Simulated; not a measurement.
Consider the redistribution: `C[SiH2][SiH2]C=N` + `BC1[SiH2][SiH2]1` → `C[SiH2]C1[SiH2][SiH2]1` + `B[SiH2]C=N`.

Calculated with an electronic-structure code (gas phase, PBE0-D4/def2-TZVP geometries, no zero-point term in ΔE). CBS: MP2 limit from def2 TZ/QZ plus the TZ coupled-cluster correction, frozen cores. DFT in def2-TZVPP. B3LYP here is the variant with VWN-RPA as its local correlation; programs differ in this. Each species was taken in one conformer, which may not be the lowest. Close contacts that the SMILES don't draw, and that count in the energies: H···Si 1.62 Å in `C[SiH2]C1[SiH2][SiH2]1`.

```json
{"level": "B3LYP-D4", "ΔE (kcal/mol)": "23.7", "difference from CCSD(T)/CBS": "-0.5"}
{"level": "ωB97M-V", "ΔE (kcal/mol)": "22.7", "difference from CCSD(T)/CBS": "-1.5"}
{"level": "PBE", "ΔE (kcal/mol)": "26.0", "difference from CCSD(T)/CBS": "1.8"}
{"level": "r2SCAN", "ΔE (kcal/mol)": "26.7", "difference from CCSD(T)/CBS": "2.5"}
{"level": "PBE0", "ΔE (kcal/mol)": "26.7", "difference from CCSD(T)/CBS": "2.5"}
{"level": "CCSD(T)/def2-TZVPP", "ΔE (kcal/mol)": "23.9", "difference from CCSD(T)/CBS": "-0.3"}
{"level": "MP2/def2-QZVPP", "ΔE (kcal/mol)": "25.4", "difference from CCSD(T)/CBS": "1.2"}
{"level": "SCS-MP2/def2-QZVPP", "ΔE (kcal/mol)": "24.6", "difference from CCSD(T)/CBS": "0.4"}
{"level": "MP2/CBS(def2)", "ΔE (kcal/mol)": "25.6", "difference from CCSD(T)/CBS": "1.4"}
{"level": "CCSD/CBS(def2)", "ΔE (kcal/mol)": "24.0", "difference from CCSD(T)/CBS": "-0.2"}
{"level": "CCSD(T)/CBS", "ΔE (kcal/mol)": "24.2", "difference from CCSD(T)/CBS": "0"}
```

Largest T1 diagnostic among the species: 0.014.

The D4 term adds −1.3 kcal/mol with B3LYP and −0.7 kcal/mol with PBE0; it sums over pairs of atoms, weighted by their polarisabilities, and B3LYP, whose exchange is more repulsive, gets the larger term.

CCSD(T)/CBS has its own doubt, a few kJ/mol and more with outer-core shells, so smaller differences from it don't rank the levels.

Wall-clock times of runs on species here (10 to 15 atoms): PBE0-D4/def2-TZVPP single point (4 runs), 2.2 to 4.8 s each on 2 to 4 threads, plus one NVIDIA H100 GPU for one of the runs; CCSD(T)/def2-TZVPP single point (4 runs), 9.5 s to 15 min each on 2 to 4 threads, plus one NVIDIA H100 GPU for one of the runs. They ran on various AMD EPYC and Arm Neoverse processors. The hosts and some GPUs were shared, so the times are rough. The program was a development build.
